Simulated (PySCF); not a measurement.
## A run with a changed setting

The sound run of [Gd(mal)]2+ (singlet in the valence; each metal's 4f electrons, 7 of them, lie in its core potential, out of spins and levels) uses PySCF 2.14.0, RKS BP86, Gd lcecp-1-SVP with ECP53, O def2-SVP, C def2-SVP, H def2-SVP; non-relativistic Hamiltonian with scalar-relativistic core potentials where named; density fitting; no spin-orbit coupling, grid (50, 194), threshold 1e-8 and 55 cycles at the relaxed geometry. This run, with dm0 from free metal ions and neutral atoms, differs:

```python
mol = gto.M(atom='''
Gd     0.00000     0.00000    -0.54522
O      1.31803    -0.00000     1.06474
O     -1.31803     0.00000     1.06474
C      1.23105    -0.00000     2.38120
C     -1.23105     0.00000     2.38120
C     -0.00000    -0.00000     3.05744
H      2.19810    -0.00000     2.92515
H     -2.19810     0.00000     2.92515
H     -0.00000     0.00000     4.15936''',
    basis={'Gd': 'lcecp-1-SVP', 'O': 'def2-SVP', 'C': 'def2-SVP', 'H': 'def2-SVP'},
    ecp={'Gd': 'lcecp-1-SVP'},
    charge=2, spin=0)
mf = dft.RKS(mol, xc='B88,P86')
mf.grids.atom_grid = (50, 194)  # f atoms: unpruned, at least (60, 302)
mf = mf.density_fit()  # fitting sets: Gd AutoAux, O def2-universal-JKFIT, C def2-universal-JKFIT, H def2-universal-JKFIT
mf.conv_tol = 1e-08; mf.max_cycle = 5
mf.kernel(dm0)
```

What was changed, and how did it end?

The cycle limit was cut. The SCF did not converge. These settings are unsound on purpose: the numbers aren't the compound's.
```
init E= -298.163148302672
cycle= 1 E= -300.806132724754  delta_E= -2.64  |g|= 2.14  |ddm|= 3.53
cycle= 2 E= -282.929556984345  delta_E= 17.9  |g|= 7.07  |ddm|=  7.4
cycle= 3 E= -301.200148518623  delta_E= -18.3  |g|= 1.58  |ddm|= 7.22
cycle= 4 E= -301.377059476386  delta_E= -0.177  |g|= 1.08  |ddm|= 2.76
cycle= 5 E= -301.758808781355  delta_E= -0.382  |g|= 0.24  |ddm|= 1.46
SCF not converged.
```

Run from Python with OMP_NUM_THREADS=2; the lines above give its settings.
It took 3.4 s on 2 threads of Arm Neoverse N1, with other jobs on the host.

An lcecp potential fixes the number of 4f electrons, so in runs with it no electron can move into or out of that shell.
